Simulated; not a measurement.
Results of a calculation; reference values are marked as such.
Species: Ra3+. Configuration: [Hg] 6p5. Level of theory: scalar-relativistic Kohn-Sham, PBE, spin-polarised, spherical densities, finite nucleus; open shells are filled with parallel spins first (spin-orbit coupling, left out, can overturn this in heavy ions); Fermi nuclear charge, rms radius 5.7211 fm (a radial shooting solver on a logarithmic mesh with Libxc functionals).

Radial electron density D(r) = 4 pi r^2 rho(r):

```
   r/bohr * D(r) (the largest magnitude, 166, reaches the edge; | marks zero)
  0.00171 |           *
 0.002336 |                *
 0.003192 |                      *
 0.004395 |                              *
 0.006005 |                                    *
 0.008203 |                                        *
  0.01121 |                                        *
  0.01531 |                                     *
  0.02108 |                                    *
  0.02881 |                                            *
  0.03935 |                                                      *
  0.05376 |                                                     *
  0.07345 |                                            *
   0.1003 |                                                *
   0.1382 |                                                   *
   0.1888 |                                   *
   0.2579 |                                 *
   0.3523 |                                   *
   0.4813 |                  *
   0.6576 |           *
   0.9056 |        *
    1.237 |   *
     1.69 | *
    2.309 |*
    3.154 *
    4.309 *
    5.935 *
```

D(r) has 4 maxima, at r = 0.00932, 0.0451, 0.126, 0.315 bohr, and minima at 0.0186, 0.0796, 0.223 bohr, inside which lie 1.86, 10.87, 30.03 electrons.

The calculation behind this took 0.41 s of wall time on one thread of Arm Neoverse N1. The host was shared with other jobs, which can slow a run.
